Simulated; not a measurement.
A set of 12 reactions (redistribution), with CCSD(T)/CBS values in kJ/mol:

```json
{"reaction": "`BOC(=C)[SiH3]` + `CC[SiH2]O` → `BC[SiH2]O` + `C=C([SiH3])OC`", "ΔE": "145.5"}
{"reaction": "`C[O][Sn][CH3]` + `[CH3][InH][SH]` → `[CH3][Sn][SH]` + `C[O][InH][CH3]`", "ΔE": "22.8"}
{"reaction": "`C=C[SiH]1CN1` + `BNCS` → `SC[SiH]1CN1` + `BNC=C`", "ΔE": "-30.2"}
{"reaction": "`[SiH3][SnH3]` + `[SiH3]NP` → `[SiH3][NH][SnH2][SiH3]` + PH₃", "ΔE": "-27.7"}
{"reaction": "`[OH][Zn][O][SiH3]` + `O=C[SiH2][SiH2][AlH2]` → `O=C[SiH2][Zn][OH]` + `[AlH2][SiH2]O[SiH3]`", "ΔE": "-57.7"}
{"reaction": "`COB(F)OC` + `[OH][In]([Cl])[O][SiH3]` → `COB(F)Cl` + `C[O][In]([OH])[O][SiH3]`", "ΔE": "136.8"}
{"reaction": "`[OH][GeH2][I]` + `[O]=[Mo]([OH])([F])=[S]` → `[F][GeH2][I]` + `[O]=[Mo]([OH])([OH])=[S]`", "ΔE": "-0.3"}
{"reaction": "`B[C](F)(Cl)[GeH3]` + `C[CH2][GeH2][CH3]` → `B[CH2][GeH2][CH3]` + `C[C](F)(Cl)[GeH3]`", "ΔE": "-40.0"}
{"reaction": "`[NH2][GeH2][SiH2]O` + `CC#[C][GeH3]` → `CC#[C][GeH2][NH2]` + `O[SiH2][GeH3]`", "ΔE": "-4.2"}
{"reaction": "`[CH3][In]([SiH3])[Cl]` + `C=C[CH2][Al]([F])[F]` → `[CH3][In]([F])[SiH3]` + `C=C[CH2][Al]([F])[Cl]`", "ΔE": "75.4"}
{"reaction": "`C[SiH](F)[O][AlH2]` + `C[S][Ge][Cl]` → `C[Si](F)(Cl)[O][AlH2]` + `C[S][GeH]`", "ΔE": "3.4"}
{"reaction": "`[BH2][GeH2][CH2][SiH3]` + `[SH][GeH2][Cl]` → `[BH2][GeH2][Cl]` + `[SiH3][CH2][GeH2][SH]`", "ΔE": "-4.7"}
```

Gas-phase electronic energies from the program, PBE0-D4/def2-TZVP geometries. CCSD(T)/CBS is the MP2 limit (def2-TZVPP, def2-QZVPP) plus CCSD(T) − MP2 in def2-TZVPP, frozen cores. This one scheme is used for every species. Functionals use def2-TZVPP. B3LYP here is the variant with VWN-RPA as its local correlation; programs differ in this. def2 core potentials past Kr. For Ge, I, In, Mo, Sn outer-core shells are correlated without core-valence functions, which leaves a few kJ/mol of doubt a bond. Scalar relativity is left out up to krypton. One conformer a species, not always the lowest. Close contacts that the SMILES don't draw, and that count in the energies: Cl···B 2.11 Å in `B[C](F)(Cl)[GeH3]`.

Problem. Give the mean, mean absolute and largest difference (level minus CCSD(T)/CBS, kJ/mol) for: PBE-D4, r2SCAN-D4, PBE0-D4, B3LYP-D4, ωB97X-V, PBE, r2SCAN, B3LYP, MP2/def2-TZVPP, CCSD/def2-TZVPP, HF/def2-QZVPP, HF/CBS(def2), MP2/CBS(def2), CCSD/CBS(def2). (An estimate is asked.)

Solution. The program gave:
```json
{"level": "PBE-D4", "mean": "1.0", "mean absolute": "7.0", "largest": "13.2"}
{"level": "r2SCAN-D4", "mean": "0.4", "mean absolute": "3.7", "largest": "8.3"}
{"level": "PBE0-D4", "mean": "1.0", "mean absolute": "3.5", "largest": "11.0"}
{"level": "B3LYP-D4", "mean": "0.8", "mean absolute": "3.8", "largest": "-10.3"}
{"level": "ωB97X-V", "mean": "0.0", "mean absolute": "3.1", "largest": "9.9"}
{"level": "PBE", "mean": "1.6", "mean absolute": "7.1", "largest": "13.4"}
{"level": "r2SCAN", "mean": "0.6", "mean absolute": "3.9", "largest": "9.5"}
{"level": "B3LYP", "mean": "1.7", "mean absolute": "4.7", "largest": "14.5"}
{"level": "MP2/def2-TZVPP", "mean": "0.5", "mean absolute": "1.5", "largest": "3.6"}
{"level": "CCSD/def2-TZVPP", "mean": "0.8", "mean absolute": "2.5", "largest": "6.3"}
{"level": "HF/def2-QZVPP", "mean": "1.2", "mean absolute": "10.2", "largest": "34.3"}
{"level": "HF/CBS(def2)", "mean": "1.3", "mean absolute": "10.2", "largest": "34.2"}
{"level": "MP2/CBS(def2)", "mean": "-0.4", "mean absolute": "1.4", "largest": "-3.7"}
{"level": "CCSD/CBS(def2)", "mean": "-0.1", "mean absolute": "2.0", "largest": "5.7"}
```

The largest T1 diagnostic in the set is 0.025, for `[O]=[Mo]([OH])([OH])=[S]` (customary mark 0.02).

CCSD(T)/CBS is a level of theory with its own doubt, and the functionals carry their triple-zeta basis error, so these figures describe this set and don't rank the functionals.

Wall-clock times of runs on species here (4 to 14 atoms): PBE-D4/def2-TZVPP single point (48 runs), 0.7 to 9 s each on 2 to 4 threads; B3LYP-D4/def2-TZVPP single point (48 runs), 0.85 to 18 s each on 2 to 4 threads; wB97X-V/def2-TZVPP single point (48 runs), 2 to 27 s each on 2 to 4 threads; CCSD(T)/def2-QZVPP single point (3 runs), 10 to 28 s each on 2 threads, plus one NVIDIA H100 GPU for 2 of the runs; PBE0-D4/def2-TZVP relaxation (48 runs), 2.5 s to 4.9 min each on 2 to 4 threads, plus one NVIDIA H100 GPU for 3 of the runs; CCSD(T)/def2-TZVPP single point (46 runs), 1 s to 7.1 min each on 2 to 4 threads, plus one NVIDIA H100 GPU for 4 of the runs. They ran on various AMD EPYC, Arm Neoverse and Intel Xeon processors (where recorded). Some hosts and some GPUs were shared with other jobs. The program was a development build.
